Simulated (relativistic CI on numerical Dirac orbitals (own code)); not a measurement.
## What each ingredient does to the levels of No CI

Base calculation: Dirac-Coulomb-Breit CI, orbitals from a KLI potential per configuration, model QED (radiative potential, 1s self-energy scaled to tabulated hydrogen-like ionisation energies), unscaled Slater integrals.

Configurations in the expansion: 1s², 1s2s, 1s2p, 1s3s, 1s3p, 1s3d, 1s4s, 1s4p, 1s4d, 1s4f, 1s5s, 1s5p, 1s5d, 1s5f, 1s5g, 1s6s, 1s6p, 1s6d, 2s². Levels of other configurations are missing.

Variants: (1) configuration mixing switched off; (2) QED terms removed. Shifts of the energy above 1s² ¹S0, in eV, for the lowest level and the first level of each name with at least 55 % of one term (blank where a level changes its place among those of its configuration and J or its character, or is not in the variant):

```
    Level    Base  Δ(1)  Δ(2)
  1s² ¹S0       0     0     0
 1s2s ³S1  122580    -2  +300
1s2p ³P°1  122714    -2  +356
1s2p ³P°0  122894    -1  +356
 1s2s ¹S0  122927    -1  +300
1s2p ³P°2  130063    -2  +359
1s2p ¹P°1  130135    -2  +359
 1s3s ³S1  147645    -2  +355
1s3p ³P°1  147675    -2  +371
1s3p ³P°0  147720    -2  +371
 1s3s ¹S0  147736    -3  +354
1s3p ³P°2  149869    -2  +371
 1s3d ³D2  149875    -2  +376
 1s3d ³D1  149886    -2  +376
```

At this charge energies of transitions that change n are usually good to better than 1 %, and those within a shell (Δn = 0) to a few per cent.

Ionisation energy from the two ground configurations alone: base 166052 eV; QED terms removed 166430 eV. The NIST ASD value (theoretical) is 166050 eV.

LS names give the leading component of a level, which can be under half, so a name can repeat, a term be missing and a line seem to break the LS rules.

Timing: 3 timed runs behind this took 0.2 to 1.5 s of wall time each, on one thread (processor not recorded).
